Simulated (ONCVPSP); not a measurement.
# Building the ONCV potential for platinum (LDA (Perdew-Wang 92), scalar-relativistic).

- Element: platinum (Pt)
- Generator: ONCVPSP 4.0.1
- Type: optimised norm-conserving Vanderbilt (ONCV)
- Functional: LDA (Perdew-Wang 92)
- Relativity: scalar-relativistic
- Frozen core: [Xe] 4f14
- Valence charge: 10
- Reference configuration: 5d9 6s1
- Partial waves: 6s: rc 1.75 bohr, ncon 4, nbas 7, qcut 3.9 1/bohr, local; p scattering state at 0.35 Ha: rc 2.10 bohr, ncon 4, nbas 9, qcut 3.2 1/bohr, 3 projectors, debl 1.2 Ha; 5d: rc 1.75 bohr, ncon 5, nbas 9, qcut 9.1 1/bohr, 2 projectors, debl 2.5 Ha
- Local potential: the s channel
- Core correction: Teter function fitted to the true core (icmod 2), fcfact 0.45

All-electron outer shells of the reference configuration (LDA (PZ), scalar-relativistic, ld1.x):

```csv
shell,level (eV),outermost node (bohr),outermost maximum (bohr)
5p,-56.29,0.53,0.98
5d,-6.38,0.57,1.26
6s,-5.97,1.14,2.38
```

Q: Does the generator finish with these settings?

A: No. ONCVPSP 4.0.1 stopped with "optimize: ERROR ps0norm > uunorm, code will stop": the continuity conditions at rc already need more norm inside rc than the all-electron wave has, so norm conservation cannot be met. It happened in the s channel.

The ONCVPSP run behind this lasted 0.42 s of wall time on one thread (processor not recorded).
